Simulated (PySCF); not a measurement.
## Basis set benchmark on one molecule

Molecule: benzylamine, C$_{7}$H$_{9}$N.

Mapped SMILES: `[NH2:1][CH2:2][c:3]1[cH:4][cH:5][cH:6][cH:7][cH:8]1`. Hydrogens are named by the atom that carries them.

Geometry PBE0-D3(BJ)/def2-SVP throughout; GIAO in PySCF, gas phase, one conformer, non-relativistic; equivalent atoms averaged; functional PBE0.

Reference values (estimated from measurements, as parent shift plus tabulated substituent increments; solution, not stated per compound (mostly CDCl3 or CCl4); Pretsch, Buehlmann, Badertscher, Structure Determination of Organic Compounds, 4th ed. (2009)): δ(C4/C8) = 127.1 ppm, δ(C5/C7) = 128.3 ppm, δ(C6) = 126.5 ppm. Computed shifts are taken against TMS, calculated as an isolated molecule at each level.

How do the basis sets STO-3G, pcSseg-0, 6-31G, 6-31G*, cc-pVDZ, def2-SVP, pcSseg-1, aug-cc-pVDZ, 6-311+G(2d,p), def2-TZVP perform against the reference? Times are CPU seconds on shared hosts with different chips, so compare them loosely.

Results:


```csv
basis set,functions,C4/C8,C5/C7,C6,mean abs. error C,core-s
STO-3G,49,111.8,110.9,110.2,16.3,4.5
pcSseg-0,90,138.5,139.5,137.5,11.2,8.3
6-31G,90,124.3,125.4,123.3,3.0,10
6-31G*,130,121.8,123.0,120.8,5.4,14
cc-pVDZ,157,127.1,128.9,126.3,0.3,18
def2-SVP,157,126.0,127.1,124.7,1.4,17
pcSseg-1,181,133.1,134.8,132.3,6.1,18
aug-cc-pVDZ,265,126.2,127.9,125.5,0.8,41
"6-311+G(2d,p)",270,131.1,132.9,130.3,4.1,37
def2-TZVP,302,132.8,134.3,131.7,5.6,51
```

For 13C the closest is cc-pVDZ (0.3 ppm) and the furthest STO-3G (16.3 ppm). Where a smaller basis beats a larger one, errors probably cancel. One molecule is a small sample, and vibrational and solvent effects are absent from the calculation.

A small basis that lands close on one nucleus may do so by chance; judge by the trend and by all nuclei.
